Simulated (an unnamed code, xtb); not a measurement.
One start relaxed at several levels (xtb for GFN2-xTB, else the unnamed code in def2-TZVP; the unnamed code runs unrestricted): C3H9SeSi (intended: SMILES C[Si](C)(C)[Se]), every atom displaced at random, sigma 0.30 A.

```xyz
14

C     -1.9732    -0.5162     0.0445
Si    -0.1598     0.0197     0.7173
C      0.3767     1.1387    -1.5794
C      0.9435    -0.7639     0.8759
Se     0.5192     2.0150     1.6510
H     -1.6304    -1.5860    -0.3974
H     -1.5743    -0.3235     1.3963
H     -2.5590     0.4462     0.1526
H      1.2125     1.2584    -1.5220
H      0.5287    -0.2761    -2.1787
H     -0.5088     1.5373    -2.5412
H      1.2275    -1.8705     0.4519
H      1.1756    -0.8956     2.1917
H      2.4220    -0.1834     0.7375
```
Charge 0, spin multiplicity 2.

Bonds are judged by distance (1.2 times the sum of covalent radii, 1.32 for bridging hydrogen, 1.5 where pieces are held stiffly; atoms across a flat four-ring of two O, N, S or halogen bridges, and doubly bridged s-block atoms, are not joined).

The multiplicity alone is fixed; the levels may sit in different spatial states.

| level | first stationary point | lowering from it (kcal/mol) | final structure | point group | C–Si bonds (Å) | Se–Si bonds (Å) | C–H bonds (Å) | lowest mode (cm⁻¹) | rough cost (core-s, shared machine) |
|---|---|---|---|---|---|---|---|---|---|
| GFN2-xTB | minimum | 0.0 | same bonds | C3v | 1.906 | 2.306 | 1.085 to 1.086 | 89 | - |
| PBE | minimum | 0.0 | same bonds | Cs | 1.884 to 1.893 | 2.299 | 1.098 to 1.102 | 113 | 2000 |
| B3LYP (VWN5) | minimum | 0.0 | same bonds | Cs | 1.879 to 1.884 | 2.311 | 1.091 to 1.094 | 107 | 3000 |

GFN2-xTB: This xTB method has no spin polarisation; the multiplicity only sets the occupations.
PBE, B3LYP (VWN5): At the end point <S²> = 0.75.
